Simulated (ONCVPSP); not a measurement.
## Reading a pseudo-wave (protactinium)

Columns: radius, all-electron u(r) and pseudo u(r) of the 6p shell (level -28.54 eV) of protactinium in the configuration [Xe] 4f14 5d10 5f2 6s2 6p6 6d1 7s1; LDA (Perdew-Wang 92), scalar-relativistic, ONCV scheme, ONCVPSP 4.0.1.

| r (bohr) | all-electron | pseudo |
| --- | --- | --- |
| 0.200 | 0.1415 | 0.0254 |
| 0.400 | -0.0115 | 0.1001 |
| 0.600 | -0.4607 | 0.2186 |
| 0.800 | -0.2375 | 0.3684 |
| 1.000 | 0.2137 | 0.5281 |
| 1.200 | 0.5827 | 0.6719 |
| 1.400 | 0.7933 | 0.7756 |
| 1.600 | 0.8679 | 0.8247 |
| 1.800 | 0.8513 | 0.8179 |
| 2.000 | 0.7827 | 0.7652 |
| 2.200 | 0.6900 | 0.6834 |
| 2.400 | 0.5909 | 0.5893 |
| 2.600 | 0.4957 | 0.4955 |
| 2.800 | 0.4095 | 0.4094 |
| 3.000 | 0.3343 | 0.3342 |
| 3.200 | 0.2704 | 0.2703 |
| 3.400 | 0.2171 | 0.2170 |
| 3.600 | 0.1732 | 0.1732 |
| 3.800 | 0.1375 | 0.1375 |
| 4.000 | 0.1087 | 0.1087 |
| 4.200 | 0.0856 | 0.0856 |
| 4.400 | 0.0672 | 0.0672 |
| 4.600 | 0.0526 | 0.0526 |
| 4.800 | 0.0410 | 0.0410 |
| 5.000 | 0.0319 | 0.0319 |
| 5.200 | 0.0248 | 0.0248 |

How many radial nodes do the two functions have?

The all-electron 6p function has n − l − 1 = 4 (the table is too coarse to show those close to the nucleus); the pseudo-wave has 0, since the states of the same l below it are removed with the core.

At about which radius was the pseudo-wave matched?

2.85 bohr. The columns agree to 0.0005 from 2.60 bohr on; several derivatives are matched, so the curves merge somewhat inside the radius.

Where does each function peak?

Outermost all-electron maximum near 1.60 bohr, pseudo maximum near 1.60 bohr (to the table’s step).

Is the pseudo-wave norm-conserving?

Yes: the ONCV scheme keeps the norm inside the radius equal to the all-electron one, which fixes the energy derivative of the logarithmic derivative at the level.

The ONCVPSP run behind this needed 7.6 s on one thread (processor not recorded).
